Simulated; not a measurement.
Reactions of C2H4BClO, SMILES `BC(=O)CCl`.

Program: an electronic-structure code. Geometries: PBE0-D4/def2-TZVP. ΔE: electronic, gas phase. CCSD(T)/CBS adds triple-zeta CCSD(T) − MP2 to the extrapolated MP2 energy (def2 sets, frozen cores). This one scheme is used for every species. DFT in def2-TZVPP. def2 core potentials past Kr. For In outer-core shells are correlated without core-valence functions, which leaves a few kJ/mol of doubt a bond. Scalar relativity is left out up to krypton. Each species was taken in one conformer, which may not be the lowest. Close contacts that the SMILES don't draw, and that count in the energies: Cl···B 2.37 Å in `BC(=O)CCl`; O···B 1.73 Å in `BC(=O)CO`; O···B 1.75 Å in `BC(C)=O`.

```tsv
reaction	B2PLYP (kJ/mol)	CCSD(T)/CBS(def2) (kJ/mol)
`BC(=O)CCl` → `C=C(O)BCl`	-152	-154
`BC(=O)CCl` + H₂O → `BC(=O)CO` + HCl	8	13
`BC(=O)CCl` + H₂ → `BC(C)=O` + HCl	-96	-91
`BC(=O)CCl` + `FCC[SiH3]` → `BC(F)C[SiH3]` + `O=CCCl`	9	8
`BC(=O)CCl` → `OB1CC1Cl`	-119	-123
`BC(=O)CCl` → `O=CCBCl`	-177	-174
`BC(=O)CCl` + `BS` → `BSB` + `O=CCCl`	-64	-64
`BC(=O)CCl` + `[CH3][InH2]` → `[CH3][InH][CH2]Cl` + `BC=O`	14	10
`BC(=O)CCl` + `N=C=N` → `BN=C=N` + `O=CCCl`	-119	-110
`BC(=O)CCl` + `C[NH][ZnH]` → `B[N](C)[ZnH]` + `O=CCCl`	-161	-160
```

Largest T1 diagnostic: 0.021, for `BC=O`.

Wall-clock times of runs on species here (2 to 13 atoms): PBE0-D4/def2-TZVPP single point (21 runs), 0.05 to 6.5 s each; PBE0-D4/def2-TZVP vibrational analysis (19 runs), 0.15 s to 5.4 min each. They ran on 2 to 4 threads of various AMD EPYC, Arm Neoverse and Intel Xeon processors (where recorded). Some hosts were shared with other jobs. The program was a development build.
